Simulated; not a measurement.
Results of a calculation; reference values are marked as such.
Species: Og. Configuration: [Rn] 5f14 6d10 7s2 7p6 (a chosen configuration; the ground configuration is not known). Code: a radial shooting solver on a logarithmic mesh with Libxc functionals. Model: scalar-relativistic Kohn-Sham, r2SCAN, spin-unpolarised, spherical densities, finite nucleus; meta-GGA in the generalised Kohn-Sham scheme; Fermi nuclear charge, rms radius 6.14 fm (estimated from 0.836 A^(1/3) + 0.57 fm).

Local quantities along the radius. ELF = 1/(1 + alpha^2) is the electron localisation function; alpha = (tau - tau_W)/tau_unif compares the Pauli kinetic energy density with that of the uniform gas; r v_xc is r times the local exchange-correlation potential (hartree bohr, multiplicative part alone). tau is taken from the large components.

r (bohr),ELF,alpha,r v_xc
0.001096,1.000,0.01900,-0.2786
0.001509,0.999,0.02768,-0.3266
0.002062,0.998,0.04267,-0.3802
0.002817,0.995,0.07147,-0.4398
0.003879,0.982,0.1349,-0.5077
0.005299,0.927,0.2807,-0.5814
0.007298,0.711,0.6375,-0.5918
0.00997,0.400,1.225,-0.5278
0.01362,0.353,1.355,-0.6798
0.01876,0.591,0.8314,-0.8465
0.02562,0.757,0.5668,-1.011
0.03529,0.645,0.7418,-1.065
0.04821,0.358,1.338,-0.9949
0.06586,0.516,0.9695,-1.291
0.0907,0.688,0.6734,-1.544
0.1239,0.395,1.236,-1.338
0.1706,0.527,0.9470,-1.681
0.2331,0.679,0.6874,-1.850
0.3185,0.306,1.506,-1.452
0.4386,0.602,0.8130,-1.834
0.5992,0.553,0.8983,-1.741
0.8251,0.451,1.104,-1.577
1.127,0.560,0.8860,-1.519
1.54,0.455,1.094,-1.325
2.121,0.527,0.9464,-1.223
2.897,0.657,0.7222,-1.097
3.99,0.507,0.9862,-0.8125
5.451,0.122,2.688,-0.1158
7.447,0.005,14.61,-0.1465

On this mesh the ELF has minima near r = 0.012, 0.048, 0.15, 0.32, 0.70, 1.8 bohr, which separate the shells, and maxima near 0.026 (0.76), 0.091 (0.69), 0.23 (0.68), 0.51 (0.65), 1.1 (0.56), 2.9 (0.66).

The calculation behind this took 0.18 s (wall time) on one thread of Arm Neoverse V2. The host was shared with other jobs.
